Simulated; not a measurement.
Input (PBE0/def2-SVP):

Input:
```yaml
crystal:
  periodic: [false, false, false]
  atoms:
    - {symbol: Nb, position_ang: [-0.09995977, 0.06261647, 0.10353351]}
    - {symbol: O, position_ang: [-1.17546047, -1.25676032, -0.34728784]}
    - {symbol: O, position_ang: [-0.21364113, 1.40606345, -1.02912861]}
    - {symbol: F, position_ang: [1.69012927, -0.41796668, 0.75182862]}
basis:
  gaussian:
    orbitals: def2-SVP
hamiltonian:
  xc: {name: PBE0}
total_charge: -1
magnetization: {spin_polarized: true, initial_magnetization: 1}
```

Output:

```
Functional definition: PBE0
integrals: 0.03 GiB planned
705 factors; integrals over basis functions are off by at most 8.2e-4 eV
mean field: 0.34 GiB planned
mean field evaluation 1: about -8347.0153 eV, gradient 4.1e1 eV
mean field evaluation 2: about -8180.5262 eV, gradient 2.0e2 eV
mean field evaluation 4: about -8354.0783 eV, gradient 4.0e0 eV
mean field evaluation 8: about -8354.2784 eV, gradient 7.4e-1 eV
mean field evaluation 16: about -8354.2831 eV, gradient 8.8e-3 eV
mean field -8354.28306104 eV, -307.0142397568 hartree, gradient 8.0e-5 eV, S^2 0.756369; 0 other end points of the search recorded, 0 dependent functions left out
reference -8354.28309979 eV, -307.0142411809 hartree; 20, 19 occupied and 53, 54 virtual orbitals, 705 factors
Total energy: -8354.28309979 eV, -307.0142411809 hartree
```

The spin state was set by rule; other spins were not relaxed.
